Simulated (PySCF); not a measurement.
CH7Si2, charge +1, singlet, geometry from GFN2-xTB (a state made from the parent by changing its charge); HF/3-21G in PySCF.

Here is a job for PySCF.
```python
from pyscf import gto, scf

mol = gto.Mole()
mol.atom = '''
    Si    1.62280007    0.32618067   -0.17623239
    C     0.09040904   -0.65242915   -0.48398926
    Si   -1.58603778   -0.01079741    0.38995430
    H     2.51182402    0.05970320    0.94661269
    H     2.00416292    1.46640307   -0.99879399
    H    -0.13260622   -0.69193655   -1.55384696
    H     0.22063429   -1.68534582   -0.14905943
    H    -2.60247708   -0.97497741   -0.00818832
    H    -1.78291980    1.33434507   -0.14118041
    H    -1.27574459   -0.00898211    1.81628538
'''
mol.basis = '3-21g'
mol.charge = 1
mol.verbose = 4
mol.build()

mf = scf.RHF(mol)
mf.conv_tol_grad = 1e-3
mf.kernel()
```

Problem. What does PySCF print? Leave out banner, timings and long lists.

Solution. 
```
PySCF version 2.14.0

[INPUT] verbose = 4
[INPUT] num. atoms = 10
[INPUT] num. electrons = 40
[INPUT] charge = 1
[INPUT] spin (= nelec alpha-beta = 2S) = 0
[INPUT] symmetry False subgroup None
[INPUT] Mole.unit = angstrom
[INPUT] Symbol           X                Y                Z      unit          X                Y                Z       unit  Magmom
[INPUT]  1 Si     1.622800070000   0.326180670000  -0.176232390000 AA    3.066647687225   0.616392133427  -0.333030951378 Bohr   0.0
[INPUT]  2 C      0.090409040000  -0.652429150000  -0.483989260000 AA    0.170848324785  -1.232912409183  -0.914607148631 Bohr   0.0
[INPUT]  3 Si    -1.586037780000  -0.010797410000   0.389954300000 AA   -2.997177027413  -0.020404147755   0.736906828096 Bohr   0.0
[INPUT]  4 H      2.511824020000   0.059703200000   0.946612690000 AA    4.746659470904   0.112822696760   1.788838730138 Bohr   0.0
[INPUT]  5 H      2.004162920000   1.466403070000  -0.998793990000 AA    3.787319027809   2.771100190521  -1.887447095962 Bohr   0.0
[INPUT]  6 H     -0.132606220000  -0.691936550000  -1.553846960000 AA   -0.250589438214  -1.307570575076  -2.936345193888 Bohr   0.0
[INPUT]  7 H      0.220634290000  -1.685345820000  -0.149059430000 AA    0.416938381788  -3.184842024981  -0.281681498984 Bohr   0.0
[INPUT]  8 H     -2.602477080000  -0.974977410000  -0.008188320000 AA   -4.917968926658  -1.842440282538  -0.015473682220 Bohr   0.0
[INPUT]  9 H     -1.782919800000   1.334345070000  -0.141180410000 AA   -3.369230124064   2.521546737964  -0.266792309054 Bohr   0.0
[INPUT] 10 H     -1.275744590000  -0.008982110000   1.816285380000 AA   -2.410807879996  -0.016973727921   3.432281932252 Bohr   0.0

nuclear repulsion = 139.766373093878
number of shells = 33
number of NR pGTOs = 90
number of NR cGTOs = 49
basis = 3-21g
ecp = {}

******** <class 'pyscf.scf.hf.RHF'> ********
method = RHF
initial guess = minao
damping factor = 0
level_shift factor = 0
DIIS = <class 'pyscf.scf.diis.CDIIS'>
diis_start_cycle = 1
diis_space = 8
diis_damp = 0
SCF conv_tol = 1e-09
SCF conv_tol_grad = 0.001
SCF max_cycles = 50
direct_scf = True
direct_scf_tol = 1e-13
Initial guess from minao.
init E= -615.911966122477
  HOMO = -0.336597107529994  LUMO = -0.0629464304544096  gap/eV = 7.44641
cycle= 1 E= -616.17155092885  delta_E= -0.26  |g|= 0.312  |ddm|= 2.42
  HOMO = -0.653408410660556  LUMO = -0.249421630170719  gap/eV = 10.99304
cycle= 2 E= -616.218310815589  delta_E= -0.0468  |g|= 0.0819  |ddm|= 0.635
  HOMO = -0.621788718976139  LUMO = -0.201608548224238  gap/eV = 11.43368
cycle= 3 E= -616.220622331155  delta_E= -0.00231  |g|= 0.0257  |ddm|= 0.118
  HOMO = -0.630335334195297  LUMO = -0.201653005824415  gap/eV = 11.66504
cycle= 4 E= -616.220917720273  delta_E= -0.000295  |g|= 0.00811  |ddm|= 0.0423
  HOMO = -0.629849900199839  LUMO = -0.202609442152103  gap/eV = 11.62581
cycle= 5 E= -616.220948010672  delta_E= -3.03e-05  |g|= 0.00192  |ddm|= 0.0134
  HOMO = -0.630432094351629  LUMO = -0.202576645163225  gap/eV = 11.64254
cycle= 6 E= -616.220952590218  delta_E= -4.58e-06  |g|= 0.000553  |ddm|= 0.00591
  HOMO = -0.630427300542788  LUMO = -0.202524387252995  gap/eV = 11.64383
cycle= 7 E= -616.220953003919  delta_E= -4.14e-07  |g|= 9.95e-05  |ddm|= 0.00198
  HOMO = -0.630449109172029  LUMO = -0.202515273641414  gap/eV = 11.64467
cycle= 8 E= -616.220953017177  delta_E= -1.33e-08  |g|= 2.65e-05  |ddm|= 0.000319
  HOMO = -0.630448561693443  LUMO = -0.202520519125096  gap/eV = 11.64452
cycle= 9 E= -616.220953018089  delta_E= -9.12e-10  |g|= 6.4e-06  |ddm|= 8.14e-05
  HOMO = -0.630448569737382  LUMO = -0.202520636285814  gap/eV = 11.64451
Extra cycle  E= -616.220953018136  delta_E= -4.73e-11  |g|= 3.28e-06  |ddm|= 1.29e-05
converged SCF energy = -616.220953018136
```
